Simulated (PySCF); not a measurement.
# Ions at one geometry of NoCl2

PySCF 2.14.0, RKS PBE0, No Stuttgart RSC 1997 with ECP60, Cl def2-SVP; non-relativistic Hamiltonian with scalar-relativistic core potentials where named; density fitting; no spin-orbit coupling; singlets restricted, open shells unrestricted. The geometry is relaxed for charge 0, singlet, vacuum:

```xyz
3

No    0.0000    0.0000   -0.3023
Cl    2.1865    0.0000    0.9114
Cl   -2.1865    0.0000    0.9114
```

Energies count from the relaxed state; an electron taken off or put on is at rest in vacuum. Charges and spins are Mulliken's.

| state | energy (eV) | spin squared | charge on No1 (e) | spin on No1 (e) | dipole about the centre of mass (D) |
| --- | --- | --- | --- | --- | --- |
| charge 0, singlet, vacuum | 0.00 | 0.00 | 0.89 | 0.00 | 6.38 |
| charge +1, doublet, vacuum | 9.64 | 0.76 | 1.25 | 0.16 | 3.58 |

Problem. What does the state charge -1, doublet, vacuum give?

Solution. energy (eV) -0.95, spin squared 0.75, charge on No1 (e) 0.01, spin on No1 (e) 0.99, dipole about the centre of mass (D) 1.53.

With an electron taken off (doublet) the charges change, summed by element, by No +0.36 e, Cl +0.64 e. The vertical ionisation energy is 9.64 eV, against −ε(HOMO) = 7.40 eV of the relaxed state. The level lies 2.2 eV too high, as is usual for semilocal functionals and global hybrids, which keep a self-interaction error.

With an electron put on (doublet) the charges change, summed by element, by No -0.88 e, Cl -0.12 e. The vertical electron affinity is 0.95 eV, against −ε(LUMO) = 2.33 eV of the relaxed state. The basis has no diffuse functions, which an added electron needs. The added electron's level lies above zero.

Open shells may have lower solutions than those found.

No other spin state of this charge was computed.

Run times: 4 timed runs behind this (inputs of 3 atoms) needed 3.7 to 43 s of wall time each, on 2 threads of AMD EPYC 7R43 (Zen 3). The hosts were shared, so the times are rough.
